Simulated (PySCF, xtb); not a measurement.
pyrazole (C₃H₄N₂), SMILES [nH]1cccn1.

GFN2-xTB (xtb 6.7.1) at its own geometry gives an orbital gap of 4.85 eV and a dipole moment of 2.30 D.

The structure is a stationary point at B3LYP-D3(BJ)/def2-SVP.

### Question
What does PBE0/def2-TZVP (PySCF) give? (An estimate is asked for; the answer gives what the named calculation found.)

### Answer
gap 7.61 eV (levels -7.20 and 0.40 eV), dipole 2.29 D.
